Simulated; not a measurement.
An input meant for cis-[VCl2(ox)2]2- (VC₄Cl₂O₈²⁻) (charge -2, doublet; with a point charge).

```yaml
crystal:
  periodic: [false, false, false]
  atoms:
    - {symbol: C, position_ang: [-1.988285, 1.289365, 0.386618]}
    - {symbol: C, position_ang: [-0.636501, 2.384359, 0.397104]}
    - {symbol: C, position_ang: [0.452509, -2.371524, -0.828151]}
    - {symbol: C, position_ang: [0.565179, -1.291884, -1.754765]}
    - {symbol: Cl, position_ang: [0.710506, -0.075401, 2.981576]}
    - {symbol: Cl, position_ang: [3.010878, 0.283346, 0.821863]}
    - {symbol: O, position_ang: [-1.387690, 0.213281, 0.811078]}
    - {symbol: O, position_ang: [-3.028612, 1.552002, 0.575494]}
    - {symbol: O, position_ang: [-0.904980, 3.544605, 0.221434]}
    - {symbol: O, position_ang: [0.544895, 1.877470, 0.505633]}
    - {symbol: O, position_ang: [0.463643, -1.994823, 0.446582]}
    - {symbol: O, position_ang: [0.442177, -3.649048, -0.954468]}
    - {symbol: O, position_ang: [0.385682, -1.355970, -2.991878]}
    - {symbol: O, position_ang: [0.673033, -0.088574, -1.181579]}
    - {symbol: V, position_ang: [0.623875, 0.111003, 0.823765]}
basis:
  gaussian: {orbitals: cc-pVDZ, point_charges: [{charge: -1.00, position_ang: [5.644, -0.313, -0.415]}]}
total_charge: -2
magnetization: {spin_polarized: true, initial_magnetization: 1}
hamiltonian: {xc: {name: B97M-V}}
scf: {omitted_lower_state_checks: [starts]}
relax: {f_tol: 0.001, max_steps: 1}
output: {forces: true}
```

```sh
$ dft run in.yaml --threads 2 --pin off --events-out ev --progress --plain --max-ram 22528MiB --backend cuda --devices 0, --max-vram 18GiB
```

Output, abridged:

```
Functional definition: B97M-V
2808 factors; their error is unknown
mean field evaluation 1: about -71218.5957 eV, gradient 7.8e1 eV
mean field evaluation 2: about -70086.7465 eV, gradient 4.4e2 eV
mean field evaluation 4: about -70944.0629 eV, gradient 2.5e2 eV
mean field evaluation 8: about -71244.8748 eV, gradient 8.0e-1 eV
mean field evaluation 16: about -71244.6947 eV, gradient 1.3e-4 eV
mean field evaluation 32: about -71244.6947 eV, gradient 1.9e-6 eV
mean field -71244.69470766 eV, -2618.1942391181 hartree, gradient 8.3e-8 eV, S^2 0.789395; 0 other end points of the search recorded, 0 dependent functions left out
reference -71244.69483111 eV, -2618.1942436546 hartree; 74, 73 occupied and 173, 174 virtual orbitals, 2808 factors
relax step   1: F+E_penalty+E_count = -71244.69470766 eV  Δ(F+E_penalty+E_count) = +0.000e0 eV  max|allowed force component| = 1.668e1 eV/Å  Δτ_max = 0.0000 Å  (209 SCF iters, accepted)
Error: geometry relaxation did not converge after 1 steps: max|allowed force component| = 1.67e1 eV/Å (threshold 1.0e-3). Raise `relax.max_steps` over both its present limit and 1, loosen `relax.f_tol`, or start from a geometry closer to equilibrium. Where this run's directory can be resumed (`checkpoint.write`), a resume goes on for up to `relax.max_steps` more
```

In this input the relaxation is allowed too few steps for its threshold. The SCF steps converged, but the relaxation ran out of steps.

Timing: the run behind this (15 atoms in its input) lasted 19 s of wall time on one NVIDIA H100 GPU, with 2 threads of AMD EPYC 7R13. The host and GPU were shared, and the program was a development build.
